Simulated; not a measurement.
**Telling isomers of C2H7Ge apart by their spectra**

These gas-phase data were calculated for one isomer of C2H7Ge at PBE0-D3(BJ)/def2-SVP (harmonic, unscaled wavenumbers; equilibrium rotational constants with average atomic masses):

* rotational constants: 23.48, 3.611, 3.398 GHz
* all wavenumbers above 1500 cm⁻¹: 3152, 3132, 3130, 3078, 3043, 2108, 2083
* dipole moment: 1.01 D (PBE0/def2-TZVPD)

Candidates:

(1) `C[CH2][GeH2]`, a doublet
(2) `[CH3][GeH][CH3]`, a doublet

Problem. Which candidate do the data belong to?

Solution. Candidate (1). 2 modes lie between 1900 and 2250 cm⁻¹, one for each Ge–H bond, while (2) has 1.

The same quantities for all candidates:

```
     rotational constants (GHz)               wavenumbers above 1500 cm⁻¹  dipole (D)  E above the lowest, PBE0-D3(BJ)/def2-SVP (kcal/mol)
(1)         23.48, 3.611, 3.398  3152, 3132, 3130, 3078, 3043, 2108, 2083        1.01                                                  6.9
(2)          13.46, 5.571, 4.25  3185, 3185, 3162, 3162, 3056, 3056, 2073        0.82                                                  0.0
```

Each candidate is one conformer. Open shells are spin-unrestricted. Programs: an electronic-structure code.

Run times: 6 timed runs behind this (inputs of 10 atoms) needed 14 s to 4.3 min of wall time each (median 47 s), on 2 threads of Intel Xeon at 2.5 GHz (Skylake/Cascade Lake). Launch command: `dft run input.yaml --threads 2 --pin off --max-ram 4350MiB --events-out events.jsonl --progress --plain --runs-dir runs`. The hosts were shared, and the program was a development build.
